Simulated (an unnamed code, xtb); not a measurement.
Two structures of C3H2NNa

We compare X, `N#C/C=[CH]/[Na]`, a singlet, with Y, a singlet given by its coordinates. Both are isolated molecules in the gas phase, relaxed with PBE0-D3(BJ)/def2-SVP.

X (Å):

| atom | x (Å) | y (Å) | z (Å) |
| --- | --- | --- | --- |
| C | 1.2422 | -0.8736 | 0.6679 |
| C | 1.2031 | -1.0743 | -0.7531 |
| C | 0.6625 | -2.1634 | -1.3495 |
| N | 1.2703 | -0.7178 | 1.8197 |
| Na | 0.5866 | -2.5097 | -3.6137 |
| H | 1.6596 | -0.2496 | -1.3207 |
| H | 0.2568 | -2.8753 | -0.6072 |

Y (Å):

```xyz
7

C     0.6839   -0.8520    0.2685
C     1.5866   -1.7094   -0.4414
C     1.1776   -2.0464   -1.6959
N    -0.1849   -0.1683    0.6442
Na   -0.8713   -0.8774   -1.7729
H     2.5075   -2.0101    0.0812
H     1.9051   -2.7065   -2.2007
```

Close contacts (Å): C1–C2 1.43, C1–N4 1.17, C1–Na5 2.57, C2–C3 1.36, C3–Na5 2.36, N4–Na5 2.61, C2–H6 1.10, C3–H7 1.10.

Q: Which of the two would you expect CCSD(T)/def2-SVP + ΔMP2/def2-TZVPP electronic energies to favour?

A: Structure Y; the calculation gives E(Y) − E(X) = −8.0 kcal/mol.

The same difference at several levels:

```json
{"level": "GFN2-xTB", "geometry": "GFN2-xTB", "E(Y) − E(X) (kcal/mol)": "−9.4", "departure from the last row (kcal/mol)": "−1.4", "job, with rough time for the two": "optimisation"}
{"level": "HF/STO-3G", "geometry": "GFN2-xTB", "E(Y) − E(X) (kcal/mol)": "−6.9", "departure from the last row (kcal/mol)": "+1.1", "job, with rough time for the two": "single point, 0.26 s"}
{"level": "r2SCAN-D4/def2-SVP", "geometry": "GFN2-xTB", "E(Y) − E(X) (kcal/mol)": "−9.1", "departure from the last row (kcal/mol)": "−1.1", "job, with rough time for the two": "single point, 2.5 s"}
{"level": "PBE0-D3(BJ)/def2-SVP", "geometry": "PBE0-D3(BJ)/def2-SVP", "E(Y) − E(X) (kcal/mol)": "−8.8", "departure from the last row (kcal/mol)": "−0.8", "job, with rough time for the two": "optimisation, 26 s"}
{"level": "HF/def2-SVP", "geometry": "PBE0-D3(BJ)/def2-SVP", "E(Y) − E(X) (kcal/mol)": "−9.4", "departure from the last row (kcal/mol)": "−1.4", "job, with rough time for the two": "part of the CCSD(T) run"}
{"level": "MP2/def2-SVP", "geometry": "PBE0-D3(BJ)/def2-SVP", "E(Y) − E(X) (kcal/mol)": "−8.4", "departure from the last row (kcal/mol)": "−0.4", "job, with rough time for the two": "part of the CCSD(T) run"}
{"level": "CCSD(T)/def2-SVP", "geometry": "PBE0-D3(BJ)/def2-SVP", "E(Y) − E(X) (kcal/mol)": "−8.6", "departure from the last row (kcal/mol)": "−0.6", "job, with rough time for the two": "single point"}
{"level": "CCSD(T)/def2-SVP + ΔMP2/def2-TZVPP", "geometry": "PBE0-D3(BJ)/def2-SVP", "E(Y) − E(X) (kcal/mol)": "−8.0", "departure from the last row (kcal/mol)": "", "job, with rough time for the two": "single point, 18 s"}
```

None of the levels shown reverses the order. The largest departure from CCSD(T)/def2-SVP + ΔMP2/def2-TZVPP is that of HF/def2-SVP, 1.4 kcal/mol. The last row adds to CCSD(T) the change of the MP2 difference between the two basis sets, here +0.6 kcal/mol.

With harmonic frequencies from PBE0-D3(BJ)/def2-SVP (ideal gas, rigid rotor, one conformer each, 600 K, 1 atm): on the last row, ΔE + ΔZPE = −8.0, ΔH = −8.2, ΔG = −6.6 kcal/mol.

The correlated steps freeze 5 core orbitals; the last core shell of Na is correlated, in a basis made for valence electrons. Codes used: unnamed code, xtb 6.7.1; the last row on 1 thread of Intel(R) Xeon(R) 6975P-C (Granite Rapids) on a shared host.
